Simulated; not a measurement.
Cr XXIV, 1 electrons, occupied as 2s1 (not the ground configuration). Calculated with a radial shooting solver on a logarithmic mesh with Libxc functionals: scalar-relativistic Kohn-Sham, BLYP, spin-polarised, spherical densities, finite nucleus; open shells are filled with parallel spins first; Fermi nuclear charge, rms radius 3.6452 fm.

Normalised radial functions P(r) = r R(r), r in bohr:

r,2s up
0.002797,0.2303
0.003701,0.2966
0.004936,0.3819
0.006531,0.4832
0.008711,0.6068
0.01153,0.7428
0.01537,0.8899
0.0205,1.0245
0.02713,1.1107
0.03618,1.1022
0.04788,0.9365
0.06386,0.5406
0.08449,-0.0863
0.1127,-0.9095
0.1503,-1.7014
0.1989,-2.1308
0.2652,-1.9861
0.3509,-1.3612
0.4681,-0.6298
0.6193,-0.1861
0.826,-0.0284

2s up: eigenvalue -1948.8 eV, 1 radial node at r = 0.0817 bohr, <r> = 0.247 bohr, 90 % of the charge inside 0.375 bohr.

Run time: the run behind this took 0.1 s of wall time on one thread (processor not recorded).
